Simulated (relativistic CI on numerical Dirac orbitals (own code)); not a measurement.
Lv XLVII: computed level list

Computed by Dirac-Coulomb-Breit CI, KLI orbitals optimised for each configuration, a model potential for QED, unscaled Slater integrals (own radial code, finite nucleus).

Configuration list (outside the closed core [Kr] 4d10 4f14): 5s2 5p6 5d2, 5s2 5p6 5d 5f, 5s2 5p5 5d3, 5s2 5p6 5d 5g, 5s2 5p6 5d 6s, 5s2 5p5 5d2 5f, 5s 5p6 5d3, 5s2 5p6 5f 6s, 5s2 5p5 5d2 5g, 5s2 5p6 5d 6p, 5s 5p6 5d2 5f, 5s2 5p6 5f 5g, 5s2 5p6 5f2, 5s2 5p5 5f3, 5s2 5p6 6s2, 5s2 5p5 5f 6s2. Double excitations out of closed p, d and f shells are left out; levels of such configurations are missing from the list, as are those of other unlisted configurations, and high levels can miss mixing partners. These lack a partner that the ground configuration has and come out too high: 5s2 5p5 5d2 5g, 5s 5p6 5d2 5f.

The lowest level is 5s2 5p6 5d2 3F_2, with 70 % of that term; Hund's rules for 5s2 5p6 5d2 give 3F with J = 2, in agreement.

```csv
No.,Configuration,Term,J,E (cm⁻¹),%,Landé g
1,5s2 5p6 5d2,3F,2,0,70,0.779
2,5s2 5p6 5d2,3P,0,66339,65,
3,5s2 5p6 5d2,3F,3,402173,100,1.078
4,5s2 5p6 5d2,3P,2,430567,50,1.169
5,5s2 5p6 5d2,3P,1,441213,100,1.496
6,5s2 5p6 5d2,1G,4,443175,75,1.056
7,5s2 5p6 5d2,3F,4,827564,75,1.184
8,5s2 5p6 5d2,1D,2,851073,47,1.204
9,5s2 5p6 5d2,1S,0,921149,66,
10,5p5 5d3(2D),3D°,2,1461950,28,1.092
11,5p5 5d3(4F),5D°,1,1482816,25,1.033
12,5p5 5d3(2D),3P°,0,1486656,49,
13,5p5 5d3(2D),3F°,3,1499405,26,1.066
14,5p5 5d3(4F),5F°,3,1829265,37,1.275
15,5p5 5d3(4P),5S°,2,1848339,26,1.503
16,5p5 5d3(4F),5G°,4,1851002,30,1.187
17,5p5 5d3(4F),5D°,2,1869294,37,1.107
18,5p5 5d3(4F),5D°,1,1871038,41,1.017
19,5p5 5d3(4F),5D°,0,1879656,40,
20,5p5 5d3(2F),3G°,5,1880078,33,1.141
21,5p5 5d3(4F),3G°,3,1882897,44,1.030
22,5p5 5d3(2G),3F°,4,1882948,29,1.082
23,5p5 5d3(2G),3H°,6,1884440,42,1.107
24,5p5 5d3(4F),3G°,4,1908367,33,1.097
25,5p5 5d3(4P),3D°,2,1912205,33,1.205
26,5p5 5d3(2P),3S°,1,1912381,32,1.614
27,5p5 5d3(4F),3G°,3,1919249,27,1.138
28,5p5 5d3(2G),1H°,5,1940690,32,1.070
29,5p5 5d3(2D),3F°,4,1963999,41,1.195
30,5p5 5d3(2D),3P°,2,1975732,32,1.226
31,5p5 5d3(2H),3G°,3,1985805,49,0.874
32,5p5 5d3(2D),3D°,3,2013127,43,1.214
33,5p5 5d3(4F),3F°,2,2022945,43,0.838
34,5p5 5d3(4P),3D°,1,2062845,41,0.772
35,5p5 5d3(2F),3D°,1,2079575,35,0.906
36,5s2 5p6 5d 5f,3H°,4,2229568,77,0.849
37,5p5 5d3(4F),5F°,4,2236513,28,1.260
38,5p5 5d3(2D),3D°,2,2252340,28,1.295
39,5p5 5d3(4F),5G°,5,2256717,46,1.219
40,5p5 5d3(4F),5G°,6,2273927,48,1.183
41,5p5 5d3(4P),5D°,3,2279689,20,1.193
42,5p5 5d3(2G),3G°,4,2281870,33,1.116
43,5p5 5d3(2P),3D°,2,2282584,33,1.258
44,5p5 5d3(2D),3P°,1,2290480,62,1.486
45,5p5 5d3(2D),3F°,4,2296656,38,1.200
```

Energies count from the lowest computed level; ° marks odd parity. Percentages are summed over parent terms; the parents shown are those of the largest component, closed shells are left out there.

The mean weight of the leading LS term, summed over parents, in these 45 levels is 44 %, and that of the leading jj configuration (from the same eigenvectors) 96 %, so jj coupling describes them better and the LS labels are nominal.

At this charge energies of transitions that change n are usually good to better than 1 %, and those within a shell (Δn = 0) to a few per cent.

LS names give the leading component of a level, which can be under half, so a name can repeat, a term be missing and a line seem to break the LS rules.

Timing: the run behind this took 2.1 s of wall time on one thread of Arm Neoverse V1. The host was shared, so the time is rough.
